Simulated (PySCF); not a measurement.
Species: C5H13AlSi.
Z-matrix (Å and degrees, PBE0-D3(BJ)/def2-SVP geometry), rows numbered from 1:
```
Si
C   1  1.8818
C   2  1.5361  1  107.87
C   3  1.5419  2  113.52  1    71.47
C   4  1.5357  3  111.64  2  -158.00
C   5  1.5418  4  110.71  3    55.20
Al  6  1.9741  5   99.96  4   -37.74
H   1  1.4926  2  116.18  3   -85.80
H   1  1.5329  2  103.91  3    29.14
H   1  1.4939  2  115.60  3   144.83
H   2  1.1035  1  106.93  3  -119.19
H   2  1.1072  1  111.31  3   125.19
H   3  1.1060  2  109.73  1  -167.06
H   4  1.1056  3  111.78  2    77.04
H   4  1.1091  3  109.42  2   -39.04
H   5  1.1059  4  108.37  3   -64.89
H   5  1.1042  4  110.05  3   179.92
H   6  1.1056  5  110.26  4    79.68
H   6  1.1018  5  112.57  4  -162.15
H   7  1.5952  3  129.56  2   -58.39
```

Level: B3LYP/def2-SVPD in PySCF, non-relativistic, on one gas-phase PBE0-D3(BJ)/def2-SVP geometry that isn't relaxed in the solvent. The solvent is an IEF-PCM continuum (Bondi radii, 1.10 Å for H, scaled by 1.2). Specific hydrogen bonds and non-electrostatic terms are outside this model.

Gas phase at B3LYP/def2-SVPD: HOMO -6.41 eV, LUMO -0.89 eV, dipole 1.21 D.

Q: What does the continuum do to the energy, the frontier levels and the dipole at B3LYP/def2-SVPD in acetonitrile and water?

A: 
| solvent | ε | E(solvent) − E(gas) (kcal/mol) | polarisation term (kcal/mol) | distortion of the solute (kcal/mol) | HOMO (eV) | LUMO (eV) | dipole (D) |
| --- | --- | --- | --- | --- | --- | --- | --- |
| acetonitrile | 35.69 | -2.31 | -2.66 | 0.35 | -6.23 | -0.63 | 1.52 |
| water | 78.36 | -2.37 | -2.74 | 0.37 | -6.23 | -0.62 | 1.53 |

The polarisation term is half the interaction of the solute with the surface charges that it induces; the rest is the cost of distorting the solute's density. The sum is the electrostatic part of solvation alone. From acetonitrile to water the lowering changes by a factor 1.03, Onsager's factor (ε − 1)/(2ε + 1) by 1.02 and ε itself by 2.2.

Q: Which radius a makes the point-dipole formula ΔE = −[(ε − 1)/(2ε + 1)]·μ²/a³ give the value in water, with the gas-phase dipole?

A: μ = 0.477 au and |ΔE| = 0.00378 Eh give a = 1.64 Å; the farthest nucleus lies 3.80 Å from the centroid of the nuclei, so such a sphere wouldn't even hold the nuclei. The formula assumes a rigid point dipole at the centre of a sphere.

Q: How does the static polarisability (B3LYP/def2-SVPD, frozen core, with the continuum's full static response) change?

A: 
```tsv
medium	isotropic (au)	principal values (au)	⟨r²⟩ of the electrons (bohr²)
gas	113.9	100.9, 113.5, 127.2	1236.2
acetonitrile	161.3	147.8, 164.8, 171.4	1237.3
water	163.0	149.6, 166.6, 172.7	1237.4
```

The isotropic value in water is 1.43 times the gas-phase one; no cavity-field correction is applied. ⟨r²⟩ is taken about the centre of nuclear charge.

On Intel Xeon Platinum 8488C, one thread, no GPU, shared host with 192 logical CPUs at a one-minute load of 67, this took 46 s wall and 1.1 GiB of memory at its peak. This is the whole response run at B3LYP/def2-SVPD in water, SCF included.
